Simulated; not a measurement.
The gradient vanishes at this geometry of [BH2O2]+.

```xyz
5

O      1.0477     0.1313    -0.7208
B     -0.0276    -0.0746    -0.0870
O     -1.1430    -0.3893     0.4199
H      1.9683     0.1681    -0.4118
H     -1.8453     0.1646     0.7997
```
Charge +1, spin multiplicity 1.

Problem. Minimum or saddle, according to frozen-core CCSD(T)/def2-TZVP, restricted?

Solution. Minimum. Harmonic wavenumbers (cm⁻¹): 323, 427, 431, 651, 677, 1067 (the lowest ones). No other multiplicity that converged ends lower.
